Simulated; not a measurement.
Two isomers of CH7BOSi: A = `CB(O)[SiH3]`, B = `BC(O)[SiH3]`.

Isolated molecules relaxed with PBE0-D4/def2-TZVP; ΔE leaves out vibrations. CCSD(T)/CBS adds triple-zeta CCSD(T) − MP2 to the extrapolated MP2 energy (def2 sets, frozen cores). Functionals use def2-TZVPP. One conformer a species, not always the lowest.

A:

```xyz
11

C    -1.016    0.799    1.033
B    -0.072    0.515   -0.180
O     0.149    1.528   -1.059
Si    0.814   -1.306   -0.459
H    -1.862    0.103    1.033
H    -0.492    0.621    1.979
H    -1.405    1.821    1.036
H     0.736    1.296   -1.783
H     1.670   -1.314   -1.684
H    -0.201   -2.387   -0.614
H     1.680   -1.675    0.697
```

B:

Z-matrix (Å, degrees):
```
C
O 1 1.408
Si 1 1.953 2 111.4
B 1 1.515 2 117.4 3 106.2
H 1 1.099 2 113.7 3 -115.0
H 2 0.961 1 109.3 3 60.4
H 3 1.486 1 113.1 2 83.5
H 3 1.488 1 104.2 2 -34.1
H 3 1.484 1 111.0 2 -152.7
H 4 1.199 1 117.4 2 173.1
H 4 1.194 1 121.5 2 -13.8
```

Q: Which is lower in electronic energy at CCSD(T)/CBS, and by how much? (An estimate is asked.)

A: The calculation gave: A, by 229.3 kJ/mol.

Q: Give E(B) − E(A) in kJ/mol with CCSD/def2-TZVPP, BLYP-D4, PBE0-D4, B2PLYP, PBE-D4, MP2/def2-TZVPP, CCSD(T)/def2-TZVPP. (Estimate.)

A: The calculation gave: CCSD/def2-TZVPP 232.1, BLYP-D4 223.9, PBE0-D4 228.5, B2PLYP 231.0, PBE-D4 225.1, MP2/def2-TZVPP 230.9, CCSD(T)/def2-TZVPP 230.7. None reverses the order clearly.

Q: Does the order hold for the free energy at 298.15 K (harmonic terms from PBE0-D4)? (Best estimate.)

A: The calculation gave: Yes: G(B) − G(A) = +224.7 kJ/mol, for one conformer each. Modes under 60 cm⁻¹, often nearly free rotors, make the harmonic entropy too high.

Largest T1 diagnostic: 0.013.

At CCSD(T), def2-SVP lies +17.0 kJ/mol from the extrapolated value and def2-TZVPP +1.4 kJ/mol. From BLYP to BHLYP (50 % exact exchange), in def2-TZVPP and without D4, E(B) − E(A) moves by +4.3 kJ/mol.

Wall times of runs on species here (11 atoms): BLYP-D4/def2-TZVPP single point (2 runs), 3.1 to 3.4 s each; PBE-D4/def2-TZVPP single point (2 runs), 3.7 s each; PBE0-D4/def2-TZVPP single point (2 runs), 3.8 to 4.1 s each; PBE0-D4/def2-TZVP relaxation (2 runs), 60 to 63 s each; PBE0-D4/def2-TZVP vibrational analysis (2 runs), 3.1 min each; CCSD(T)/def2-TZVPP single point (2 runs), 4.9 to 7.9 min each. They ran on 2 threads of Arm Neoverse V1 or Intel Xeon Platinum 8259CL. The hosts were shared with other jobs. The program was a development build.
